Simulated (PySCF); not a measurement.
C2H6AlFIN. Atoms are numbered in the order given.

```xyz
12

Al     0.6521    -0.7308     0.0000
F      2.2883    -1.0221     0.0000
I     -0.1614     1.5836     0.0000
N     -0.4473    -2.1106     0.0000
C      0.0440    -3.4704     0.0000
C     -1.8867    -2.0179     0.0000
H     -0.3026    -4.0288    -0.8910
H     -0.3026    -4.0288     0.8910
H      1.1442    -3.4907     0.0000
H     -2.3268    -2.5063     0.8909
H     -2.3268    -2.5063    -0.8909
H     -2.2165    -0.9679     0.0000
```

Geometry optimised at PBE0-D3(BJ)/def2-SVP. The def2 effective core potentials stand for the cores of I; spin–orbit coupling is left out. One conformer was computed; it need not be the lowest.

Vertical ionisation energy (IE) and electron affinity (EA) in eV. Rows of orbital energies are one-electron estimates. Where ΔSCF, EOM or ADC give a negative EA the extra electron is unbound and the value depends on the basis.

```csv
level,IE,EA
"−ε(HOMO), −ε(LUMO), M06-2X/def2-TZVP (PySCF)",8.10,0.26
"−ε(HOMO), −ε(LUMO), PBE/def2-TZVP (PySCF)",5.52,1.70
```
